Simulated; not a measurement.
Stepwise reaction of `[Cl][Zn][Cl]` with methanol, as a gas-phase model of exchange steps in deposition or etching. ΔE in kJ/mol; ΔG adds harmonic PBE0-D4 terms to CCSD(T)/CBS, at 1 bar.

Program: an electronic-structure code. Geometries: PBE0-D4/def2-TZVP. ΔE: electronic, gas phase. CCSD(T)/CBS adds triple-zeta CCSD(T) − MP2 to the extrapolated MP2 energy (def2 sets, frozen cores). This one scheme is used for every species. DFT in def2-TZVPP. B3LYP here is the variant with VWN-RPA as its local correlation; programs differ in this. Scalar relativity is left out up to krypton. Each species was taken in one conformer, which may not be the lowest.

```csv
step,reaction,PBE-D4,B3LYP-D4,ωB97M-V,CCSD(T)/CBS,ΔG(600 K)
1,`[Cl][Zn][Cl]` + CH₃OH → `C[O][Zn][Cl]` + HCl,96.1,99.5,105.1,104.0,89.1
```

Problem. Give the row of step 2, `C[O][Zn][Cl]` + CH₃OH → `C[O][Zn][O]C` + HCl. (An estimate is asked.)

Solution. Computed: 
| step | reaction | PBE-D4 | B3LYP-D4 | ωB97M-V | CCSD(T)/CBS | ΔG(600 K) |
| --- | --- | --- | --- | --- | --- | --- |
| 2 | `C[O][Zn][Cl]` + CH₃OH → `C[O][Zn][O]C` + HCl | 97.3 | 101.0 | 106.6 | 106.4 | 101.6 |

Problem. By hand: ΔE of the 2 steps together at CCSD(T)/CBS.

Solution. (104.0) + (106.4) = 210.4 kJ/mol, or 105.2 kJ/mol a step.

In ΔE the steps differ by no more than 2.4 kJ/mol. All are uphill at CCSD(T)/CBS. ΔG lies between 89.1 and 101.6 kJ/mol a step. PBE-D4 differs from CCSD(T)/CBS by -9.1 to -7.9 kJ/mol a step. Isolated molecules leave out the surface, adducts and barriers. Largest T1 diagnostic: 0.017.

Wall-clock times of runs on species here (2 to 11 atoms): PBE0-D4/def2-TZVPP single point (5 runs), 0.2 to 3.7 s each; B3LYP-D4/def2-TZVPP single point (5 runs), 0.25 to 6 s each; wB97M-V/def2-TZVPP single point (5 runs), 0.8 to 14 s each; PBE0-D4/def2-TZVP vibrational analysis (5 runs), 1.5 s to 3 min each. They ran on 2 to 4 threads of AMD EPYC 7R43 or Arm Neoverse V2 (where recorded). Some hosts were shared, and the program was a development build.
